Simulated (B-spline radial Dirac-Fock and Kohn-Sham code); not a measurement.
# X-ray scattering factor of Bh⁶⁵⁺

System: the Bh⁶⁵⁺ ion, [Kr] 4d6 (predicted ground configuration).

Input of the calculation (task.json; shells as n, l, electrons):

```json
{"items": [{
  "Z": 107,
  "q": 65,
  "cfg": [[1, 0, 2], [2, 0, 2], [2, 1, 6], [3, 0, 2], [3, 1, 6], [3, 2, 10], [4, 0, 2], [4, 1, 6], [4, 2, 6]],
  "A": 270,
  "rrms": 5.9733,
  "do": ["scatter"],
  "s": [0.0, 0.05, 0.1, 0.15, 0.2, 0.25, 0.3, 0.35, 0.4, 0.45, 0.5, 0.6, 0.7, 0.8, 0.9, 1.0, 1.1, 1.2, 1.4, 1.6, 1.8, 2.0, 2.5, 3.0, 3.5, 4.0, 5.0, 6.0],
  "pz": [0, 0.1, 0.2, 0.3, 0.4, 0.5, 0.6, 0.8, 1.0, 1.2, 1.4, 1.6, 1.8, 2.0, 2.5, 3.0, 4.0, 5.0, 7.0, 10.0, 15.0, 20.0, 30.0, 40.0, 60.0, 100.0],
  "hv_scatter": [2000, 17479.3, 20000, 30000, 50000, 100000, 200000, 500000]
}]}
```

Launch: `python xray_run.py task.json out`

Level of theory: Dirac-Fock densities; an atomic code on a B-spline grid. f₀ is the Fourier transform of the spherical electron density, S the Waller-Hartree incoherent function, and s = sin θ/λ. The electron scattering factor follows from the Mott-Bethe formula f_e = 0.023934 Å⁻¹·(Z − f₀)/s².

```csv
s (Å⁻¹),f₀,S,f_e (Å)
0,42.000,0.000,–
0.05,41.976,0.021,622.510
0.1,41.906,0.083,155.797
0.15,41.788,0.185,69.368
0.2,41.625,0.327,39.117
0.25,41.417,0.508,25.115
0.3,41.164,0.725,17.508
0.35,40.869,0.978,12.921
0.4,40.533,1.263,9.943
0.45,40.158,1.579,7.900
0.5,39.745,1.923,6.439
0.6,38.816,2.684,4.533
0.7,37.766,3.525,3.382
0.8,36.614,4.424,2.632
0.9,35.382,5.362,2.116
1,34.091,6.320,1.745
1.1,32.763,7.283,1.468
1.2,31.417,8.240,1.256
1.4,28.748,10.101,0.956
1.6,26.208,11.866,0.755
1.8,23.884,13.527,0.614
2,21.824,15.088,0.510
2.5,17.851,18.584,0.341
3,15.185,21.491,0.244
3.5,13.215,23.837,0.183
4,11.538,25.755,0.143
5,8.686,28.826,0.094
6,6.697,31.259,0.067
```

f₀ starts at the number of electrons, 42, and has fallen to half at s ≈ 2.10 Å⁻¹. The sum of ⟨r²⟩ over the electrons is 1.281 bohr². For an ion f_e diverges as s goes to zero, because of the net charge.
